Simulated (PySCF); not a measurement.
PySCF job for C4H8OSi, SMILES CC1=C[C@H]([SiH3])O1, PBE/def2-TZVP. Coordinates come from a B3LYP-D3(BJ)/def2-SVP optimisation. The structure was generated by enumeration; whether it is a known compound was not checked.

```python
import numpy as np
from pyscf import gto, scf, dft, lo
from pyscf.data import radii
from pyscf.prop.polarizability import rks as pol

mol = gto.M(
    atom='''
    C     2.57808320    0.61072622    0.54977028
    C     1.30359861    0.16573351   -0.05740499
    C     0.51018844    0.41525284   -1.11989568
    C    -0.44909856   -0.60734422   -0.55566557
    Si   -2.07355355    0.04395014    0.18541976
    O     0.52274353   -0.80961319    0.54472647
    H     2.40342735    1.02510836    1.55679313
    H     3.27446006   -0.23722985    0.65863474
    H     3.05088692    1.38155901   -0.07435148
    H     0.52439372    1.07564338   -1.98196759
    H    -0.56771351   -1.54418393   -1.12698073
    H    -1.76540749    1.23340101    1.02503681
    H    -2.73060659   -1.01135744    1.00953863
    H    -2.99826921    0.43245275   -0.92121593
    ''',
    basis='def2-TZVP',
    charge=0,
    spin=0,
    max_memory=1600,
    verbose=4,
)
mf = dft.RKS(mol, xc='pbe').density_fit(auxbasis='def2-universal-jkfit')
mf.grids.level = 3
mf.conv_tol = 1e-10
mf.max_cycle = 100
mf.kernel()
mf.analyze()

# [left out here: the lines that compute and print the populations, bond orders and multipoles]
```

Output:

```
PySCF version 2.14.0

[INPUT] verbose = 4
[INPUT] num. atoms = 14
[INPUT] num. electrons = 54
[INPUT] charge = 0
[INPUT] spin (= nelec alpha-beta = 2S) = 0
[INPUT] symmetry False subgroup None
[INPUT] Mole.unit = angstrom
[INPUT] Symbol           X                Y                Z      unit          X                Y                Z       unit  Magmom
[INPUT]  1 C      2.578083200000   0.610726220000   0.549770280000 AA    4.871871174342   1.154105292891   1.038915260625 Bohr   0.0
[INPUT]  2 C      1.303598610000   0.165733510000  -0.057404990000 AA    2.463444349264   0.313190943563  -0.108479709283 Bohr   0.0
[INPUT]  3 C      0.510188440000   0.415252840000  -1.119895680000 AA    0.964116423519   0.784714140048  -2.116296123284 Bohr   0.0
[INPUT]  4 C     -0.449098560000  -0.607344220000  -0.555665570000 AA   -0.848673281337  -1.147714239138  -1.050055744150 Bohr   0.0
[INPUT]  5 Si    -2.073553550000   0.043950140000   0.185419760000 AA   -3.918448314120   0.083053727736   0.350392564483 Bohr   0.0
[INPUT]  6 O      0.522743530000  -0.809613190000   0.544726470000 AA    0.987842105088  -1.529947195935   1.029383841101 Bohr   0.0
[INPUT]  7 H      2.403427350000   1.025108360000   1.556793130000 AA    4.541819451789   1.937174048402   2.941912648304 Bohr   0.0
[INPUT]  8 H      3.274460060000  -0.237229850000   0.658634740000 AA    6.187832719227  -0.448299445072   1.244639274724 Bohr   0.0
[INPUT]  9 H      3.050886920000   1.381559010000  -0.074351480000 AA    5.765340715818   2.610768153825  -0.140503934156 Bohr   0.0
[INPUT] 10 H      0.524393720000   1.075643380000  -1.981967590000 AA    0.990960512242   2.032671395901  -3.745375932864 Bohr   0.0
[INPUT] 11 H     -0.567713510000  -1.544183930000  -1.126980730000 AA   -1.072823051116  -2.918084713655  -2.129684927362 Bohr   0.0
[INPUT] 12 H     -1.765407490000   1.233401010000   1.025036810000 AA   -3.336136654356   2.330790110662   1.937038838498 Bohr   0.0
[...]
 ** Mulliken pop on meta-lowdin orthogonal AOs  **
 ** Mulliken pop  **
pop of  0 C 1s            1.99985
pop of  0 C 2s            1.02462
pop of  0 C 3s            0.00272
pop of  0 C 4s            0.00123
pop of  0 C 5s            0.00005
pop of  0 C 2px           1.06555
pop of  0 C 2py           1.12993
pop of  0 C 2pz           1.12439
pop of  0 C 3px           0.00341
pop of  0 C 3py           0.00305
pop of  0 C 3pz           0.00283
pop of  0 C 4px           0.00079
pop of  0 C 4py           0.00029
pop of  0 C 4pz           0.00035
pop of  0 C 3dxy          0.00104
pop of  0 C 3dyz          0.00097
pop of  0 C 3dz^2         0.00086
pop of  0 C 3dxz          0.00076
pop of  0 C 3dx2-y2       0.00071
pop of  0 C 4dxy          0.00030
pop of  0 C 4dyz          0.00010
pop of  0 C 4dz^2         0.00021
pop of  0 C 4dxz          0.00018
pop of  0 C 4dx2-y2       0.00006
pop of  0 C 4f-3          0.00019
pop of  0 C 4f-2          0.00052
pop of  0 C 4f-1          0.00057
pop of  0 C 4f+0          0.00038
pop of  0 C 4f+1          0.00009
pop of  0 C 4f+2          0.00005
pop of  0 C 4f+3          0.00052
pop of  1 C 1s            1.99986
pop of  1 C 2s            0.94621
pop of  1 C 3s            0.00497
pop of  1 C 4s            0.00043
pop of  1 C 5s            0.00012
pop of  1 C 2px           0.95549
pop of  1 C 2py           0.89439
pop of  1 C 2pz           0.96244
pop of  1 C 3px           0.00340
pop of  1 C 3py           0.00550
pop of  1 C 3pz           0.00580
pop of  1 C 4px           0.00048
pop of  1 C 4py           0.00040
pop of  1 C 4pz           0.00056
pop of  1 C 3dxy          0.00187
pop of  1 C 3dyz          0.00127
pop of  1 C 3dz^2         0.00220
pop of  1 C 3dxz          0.00255
pop of  1 C 3dx2-y2       0.00271
pop of  1 C 4dxy          0.00021
pop of  1 C 4dyz          0.00043
pop of  1 C 4dz^2         0.00023
pop of  1 C 4dxz          0.00042
pop of  1 C 4dx2-y2       0.00032
pop of  1 C 4f-3          0.00061
pop of  1 C 4f-2          0.00054
pop of  1 C 4f-1          0.00016
pop of  1 C 4f+0          0.00023
pop of  1 C 4f+1          0.00042
pop of  1 C 4f+2          0.00060
pop of  1 C 4f+3          0.00048
pop of  2 C 1s            1.99985
pop of  2 C 2s            1.00561
pop of  2 C 3s            0.00324
pop of  2 C 4s            0.00042
pop of  2 C 5s            0.00008
pop of  2 C 2px           1.01944
pop of  2 C 2py           1.10519
pop of  2 C 2pz           1.10941
pop of  2 C 3px           0.00536
pop of  2 C 3py           0.00659
pop of  2 C 3pz           0.00519
pop of  2 C 4px           0.00088
pop of  2 C 4py           0.00070
pop of  2 C 4pz           0.00103
pop of  2 C 3dxy          0.00076
pop of  2 C 3dyz          0.00212
pop of  2 C 3dz^2         0.00109
pop of  2 C 3dxz          0.00120
pop of  2 C 3dx2-y2       0.00048
pop of  2 C 4dxy          0.00023
pop of  2 C 4dyz          0.00020
pop of  2 C 4dz^2         0.00023
pop of  2 C 4dxz          0.00017
pop of  2 C 4dx2-y2       0.00021
pop of  2 C 4f-3          0.00012
pop of  2 C 4f-2          0.00023
pop of  2 C 4f-1          0.00110
pop of  2 C 4f+0          0.00024
pop of  2 C 4f+1          0.00035
pop of  2 C 4f+2          0.00058
pop of  2 C 4f+3          0.00018
pop of  3 C 1s            1.99986
pop of  3 C 2s            1.05603
pop of  3 C 3s            0.00295
pop of  3 C 4s            0.00172
pop of  3 C 5s            0.00017
pop of  3 C 2px           1.02260
pop of  3 C 2py           1.08548
pop of  3 C 2pz           0.89611
pop of  3 C 3px           0.00314
pop of  3 C 3py           0.00269
pop of  3 C 3pz           0.00309
pop of  3 C 4px           0.00082
pop of  3 C 4py           0.00058
pop of  3 C 4pz           0.00048
pop of  3 C 3dxy          0.00204
pop of  3 C 3dyz          0.00194
pop of  3 C 3dz^2         0.00344
pop of  3 C 3dxz          0.00182
pop of  3 C 3dx2-y2       0.00200
pop of  3 C 4dxy          0.00032
pop of  3 C 4dyz          0.00036
pop of  3 C 4dz^2         0.00022
pop of  3 C 4dxz          0.00026
pop of  3 C 4dx2-y2       0.00029
pop of  3 C 4f-3          0.00042
pop of  3 C 4f-2          0.00038
pop of  3 C 4f-1          0.00009
pop of  3 C 4f+0          0.00020
pop of  3 C 4f+1          0.00013
pop of  3 C 4f+2          0.00078
pop of  3 C 4f+3          0.00015
pop of  4 Si 1s           1.99998
pop of  4 Si 2s           1.99955
pop of  4 Si 3s           1.09703
pop of  4 Si 4s           0.00384
pop of  4 Si 5s           0.00026
pop of  4 Si 2px          1.99978
pop of  4 Si 2py          1.99978
pop of  4 Si 2pz          1.99978
pop of  4 Si 3px          0.73913
pop of  4 Si 3py          0.83823
pop of  4 Si 3pz          0.83597
pop of  4 Si 4px          0.00835
pop of  4 Si 4py          0.00836
pop of  4 Si 4pz          0.00862
pop of  4 Si 5px          0.00090
pop of  4 Si 5py          0.00053
pop of  4 Si 5pz          0.00056
pop of  4 Si 6px          0.00010
pop of  4 Si 6py          0.00008
pop of  4 Si 6pz          0.00008
pop of  4 Si 3dxy         0.00444
pop of  4 Si 3dyz         0.00668
pop of  4 Si 3dz^2        0.00152
pop of  4 Si 3dxz         0.00714
pop of  4 Si 3dx2-y2      0.00356
pop of  4 Si 4dxy         0.00136
pop of  4 Si 4dyz         0.00207
pop of  4 Si 4dz^2        0.00032
pop of  4 Si 4dxz         0.00201
pop of  4 Si 4dx2-y2      0.00131
pop of  4 Si 4f-3         0.00028
pop of  4 Si 4f-2         0.00078
pop of  4 Si 4f-1         0.00010
pop of  4 Si 4f+0         0.00020
pop of  4 Si 4f+1         0.00031
pop of  4 Si 4f+2         0.00084
pop of  4 Si 4f+3         0.00024
pop of  5 O 1s            1.99993
pop of  5 O 2s            1.68733
pop of  5 O 3s            0.00462
pop of  5 O 4s            0.00046
pop of  5 O 5s            0.00003
pop of  5 O 2px           1.38589
pop of  5 O 2py           1.63799
pop of  5 O 2pz           1.60386
pop of  5 O 3px           0.00479
pop of  5 O 3py           0.00423
pop of  5 O 3pz           0.00384
pop of  5 O 4px           0.00013
pop of  5 O 4py           0.00010
pop of  5 O 4pz           0.00018
pop of  5 O 3dxy          0.00167
pop of  5 O 3dyz          0.00350
pop of  5 O 3dz^2         0.00233
pop of  5 O 3dxz          0.00222
pop of  5 O 3dx2-y2       0.00120
pop of  5 O 4dxy          0.00011
pop of  5 O 4dyz          0.00032
pop of  5 O 4dz^2         0.00012
pop of  5 O 4dxz          0.00008
pop of  5 O 4dx2-y2       0.00005
pop of  5 O 4f-3          0.00006
pop of  5 O 4f-2          0.00010
pop of  5 O 4f-1          0.00006
pop of  5 O 4f+0          0.00006
pop of  5 O 4f+1          0.00007
pop of  5 O 4f+2          0.00005
pop of  5 O 4f+3          0.00012
pop of  6 H 1s            0.85435
pop of  6 H 2s            0.00453
pop of  6 H 3s            0.00266
pop of  6 H 2px           0.00009
pop of  6 H 2py           0.00011
pop of  6 H 2pz           0.00051
pop of  7 H 1s            0.85518
pop of  7 H 2s            0.00454
pop of  7 H 3s            0.00265
pop of  7 H 2px           0.00029
pop of  7 H 2py           0.00037
pop of  7 H 2pz           0.00005
pop of  8 H 1s            0.85447
pop of  8 H 2s            0.00407
pop of  8 H 3s            0.00251
pop of  8 H 2px           0.00017
pop of  8 H 2py           0.00032
pop of  8 H 2pz           0.00018
pop of  9 H 1s            0.85983
pop of  9 H 2s            0.00452
pop of  9 H 3s            0.00294
pop of  9 H 2px           0.00010
pop of  9 H 2py           0.00051
pop of  9 H 2pz           0.00059
pop of  10 H 1s           0.86088
pop of  10 H 2s           0.00473
pop of  10 H 3s           0.00287
pop of  10 H 2px          0.00014
pop of  10 H 2py          0.00063
pop of  10 H 2pz          0.00047
pop of  11 H 1s           1.06371
pop of  11 H 2s           0.00334
pop of  11 H 3s           0.00047
pop of  11 H 2px          0.00022
pop of  11 H 2py          0.00205
pop of  11 H 2pz          0.00103
pop of  12 H 1s           1.07090
pop of  12 H 2s           0.00342
pop of  12 H 3s           0.00067
pop of  12 H 2px          0.00060
pop of  12 H 2py          0.00173
pop of  12 H 2pz          0.00105
pop of  13 H 1s           1.07398
pop of  13 H 2s           0.00304
pop of  13 H 3s           0.00070
pop of  13 H 2px          0.00127
pop of  13 H 2py          0.00024
pop of  13 H 2pz          0.00188
 [note: PySCF takes these on meta-Lowdin orbitals]
 ** Mulliken atomic charges  **
charge of    0C =     -0.36655
charge of    1C =      0.20470
charge of    2C =     -0.27246
charge of    3C =     -0.09056
charge of    4Si =      0.42593
charge of    5O =     -0.34549
charge of    6H =      0.13775
charge of    7H =      0.13693
charge of    8H =      0.13827
charge of    9H =      0.13151
charge of   10H =      0.13028
charge of   11H =     -0.07082
charge of   12H =     -0.07837
charge of   13H =     -0.08110
Dipole moment(X, Y, Z, Debye):  0.78629,  0.59687, -0.69955
Mulliken charges [-0.3636  0.156  -0.2595  0.019   0.1341 -0.2523  0.1366  0.137   0.133
  0.1187  0.1122 -0.0197 -0.0234 -0.0281] spin [0. 0. 0. 0. 0. 0. 0. 0. 0. 0. 0. 0. 0. 0.]
lowdin charges [-0.2727 -0.2997 -0.1883 -0.3662  0.2694  0.2474  0.1401  0.1396  0.141
  0.1287  0.1442 -0.0237 -0.03   -0.0298] spin [0. 0. 0. 0. 0. 0. 0. 0. 0. 0. 0. 0. 0. 0.]
meta_lowdin charges [-0.3666  0.2047 -0.2725 -0.0906  0.4259 -0.3455  0.1377  0.1369  0.1383
  0.1315  0.1303 -0.0708 -0.0784 -0.0811] spin [0. 0. 0. 0. 0. 0. 0. 0. 0. 0. 0. 0. 0. 0.]
IAO charges [-0.4545  0.2067 -0.2991 -0.1654  0.5623 -0.3561  0.1674  0.1667  0.1678
  0.1601  0.1605 -0.0986 -0.1064 -0.1114] spin [0. 0. 0. 0. 0. 0. 0. 0. 0. 0. 0. 0. 0. 0.]
bond order C1-C2: Mayer 0.974, Wiberg (Lowdin) 1.318
bond order C1-C3: Mayer 0.022, Wiberg (Lowdin) 0.174
bond order C2-C3: Mayer 1.738, Wiberg (Lowdin) 1.815
bond order C2-C4: Mayer 0.041, Wiberg (Lowdin) 0.478
bond order C3-C4: Mayer 1.031, Wiberg (Lowdin) 1.197
bond order C3-Si5: Mayer 0.047, Wiberg (Lowdin) 0.158
bond order C4-Si5: Mayer 0.958, Wiberg (Lowdin) 1.098
bond order C1-O6: Mayer 0.016, Wiberg (Lowdin) 0.107
bond order C2-O6: Mayer 1.087, Wiberg (Lowdin) 1.484
bond order C3-O6: Mayer 0.048, Wiberg (Lowdin) 0.342
bond order C4-O6: Mayer 0.937, Wiberg (Lowdin) 1.251
bond order Si5-O6: Mayer 0.058, Wiberg (Lowdin) 0.137
bond order C1-H7: Mayer 0.950, Wiberg (Lowdin) 0.879
bond order C1-H8: Mayer 0.955, Wiberg (Lowdin) 0.880
bond order C1-H9: Mayer 0.970, Wiberg (Lowdin) 0.885
bond order C3-H10: Mayer 0.954, Wiberg (Lowdin) 0.877
bond order C4-H11: Mayer 0.912, Wiberg (Lowdin) 0.835
bond order Si5-H12: Mayer 0.945, Wiberg (Lowdin) 0.949
bond order Si5-H13: Mayer 0.940, Wiberg (Lowdin) 0.951
bond order Si5-H14: Mayer 0.938, Wiberg (Lowdin) 0.949
dipole / D [ 0.7863  0.5969 -0.6996] traceless quadrupole (Buckingham) / D A [[ 2.8251  3.2972  1.8486]
 [ 3.2972 -1.6269  1.4761]
 [ 1.8486  1.4761 -1.1982]]
ESP charges [-0.7195  0.6088 -0.7472  0.2863  0.1085 -0.3887  0.2093  0.2024  0.2037
  0.2715  0.0752 -0.0226 -0.0449 -0.0428]
Isotropic polarizability 80.0499769872
Polarizability anisotropy 30.8401799686
 [note: both in bohr^3; this anisotropy uses only the diagonal elements of the tensor, so it depends on the axes. The rotation-invariant anisotropy also includes the off-diagonal elements (xy 5.80, xz 5.15, yz -2.12) and is larger]
```

Self-consistency was reached.

Cost: about 4 core-minutes (a rough figure).
